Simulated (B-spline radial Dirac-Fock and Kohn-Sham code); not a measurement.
How the levels of nobelium move as electrons are removed

Model: Dirac-Fock energy differences between relaxed states, corrected for Breit and QED terms. Program: a radial atomic solver. Each ion is free and in its tabulated ground configuration. Correlation and solid-state effects are left out.

Reference: No²³⁺, [Xe] 4f14 5d10 6s1, with K (1s) 149789.9 eV, M2 (3p1/2) 7833.3 eV, N3 (4p3/2) 2053.2 eV, N6 (4f5/2) 1225.6 eV, O2 (5p1/2) 955.5 eV, Kα1 (K-L3) 127346.8 eV, Kβ1 (K-M3) 143484.1 eV, Lℓ (L3-M1) 14164.2 eV. Shifts from it, in eV (a dash: the subshell is empty, belongs to an open shell averaged over j, or its hole state is left out as unreliable):

```
  ion   configuration  K (1s)  M2 (3p1/2)  N3 (4p3/2)  N6 (4f5/2)  O2 (5p1/2)    Kα1     Kβ1      Lℓ
No²⁴⁺  [Xe] 4f14 5d10   +33.3       +31.3       +30.1       +30.3       +28.3  +1.41   +2.21   +0.82
No²⁵⁺   [Xe] 4f14 5d9   +78.4       +74.8       +70.9       +71.3       +63.7  +1.52   +4.08   +2.36
No²⁶⁺   [Xe] 4f14 5d8  +124.2      +119.0      +112.3      +112.9       +99.5  +1.66   +6.05   +3.98
No²⁷⁺   [Xe] 4f14 5d7  +170.9      +164.0      +154.3      +155.0      +135.7  +1.81   +8.13   +5.68
No²⁸⁺   [Xe] 4f14 5d6  +218.3      +209.6      +196.8      +197.7      +172.2  +1.98  +10.33   +7.46
No²⁹⁺   [Xe] 4f14 5d5  +266.5      +255.9      +239.8      +241.0      +209.2  +2.17  +12.63   +9.33
No³⁰⁺   [Xe] 4f14 5d4  +315.4      +302.9      +283.4      +284.8      +246.5  +2.38  +15.05  +11.28
No³¹⁺   [Xe] 4f14 5d3  +365.2      +350.6      +327.5      +329.2      +284.2  +2.61  +17.59  +13.31
No³²⁺   [Xe] 4f14 5d2  +415.7      +398.9      +372.1      +374.1      +322.2  +2.85  +20.24  +15.43
```

Over this range K (1s) moves by +415.7 eV and Kα1 by +2.9 eV: a line is a difference of two levels that shift in the same direction.

Values without a named source are computed, but for edge energies of neutral atoms, which are taken from tables.
